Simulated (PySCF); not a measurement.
Gas-phase reaction: 2 CH3COOH + i-Si4H10 ⇌ 3 H2CSiH2 + Si(OH)3OCH3

Method: PySCF energies plus ideal-gas RRHO corrections (1 bar). † marks an energy on the PBE0/def2-TZVP geometry and frequencies; other levels use their own. 6-31G* has spherical d functions here. All species are closed-shell singlets. B3LYP is the form with VWN-RPA correlation. No R ln 2 is added for the mirror-image form of Si(OH)3OCH3. H2CSiH2, Si(OH)3OCH3: computed as isolated molecules; such fragments, hydroxides, amides, oligomers or adducts are transient or little studied in the gas. The harmonic model lacks anharmonicity and excited electronic states, which grow with temperature; levels with a mode under 35 cm⁻¹ are left out. Internal rotation in CH3COOH, i-Si4H10, Si(OH)3OCH3 is treated as a harmonic vibration of one conformer, which makes the entropy rough.

ΔH° and ΔS° at 298 K: B3LYP/6-31G* 136 kJ, 128 J/K; HF/6-31G* 168 kJ, 131 J/K; PBE0/def2-SVP† 205 kJ, 129 J/K; PBE0/def2-TZVP 91 kJ, 129 J/K.

### Question
With the heat capacities included, give log10 K (1 bar) at 500, 1400, 1800, 2000, 2500 K from B3LYP/6-31G*, HF/6-31G*, PBE0/def2-SVP†, PBE0/def2-TZVP.

### Answer
```json
[
 {"T (K)": "500", "B3LYP/6-31G*": "-7.5", "HF/6-31G*": "-10.7", "PBE0/def2-SVP†": "-14.7", "PBE0/def2-TZVP": "-2.7"},
 {"T (K)": "1400", "B3LYP/6-31G*": "1.6", "HF/6-31G*": "0.6", "PBE0/def2-SVP†": "-0.9", "PBE0/def2-TZVP": "3.3"},
 {"T (K)": "1800", "B3LYP/6-31G*": "2.6", "HF/6-31G*": "1.9", "PBE0/def2-SVP†": "0.6", "PBE0/def2-TZVP": "4.0"},
 {"T (K)": "2000", "B3LYP/6-31G*": "3.0", "HF/6-31G*": "2.4", "PBE0/def2-SVP†": "1.2", "PBE0/def2-TZVP": "4.2"},
 {"T (K)": "2500", "B3LYP/6-31G*": "3.5", "HF/6-31G*": "3.1", "PBE0/def2-SVP†": "2.1", "PBE0/def2-TZVP": "4.5"}
]
```
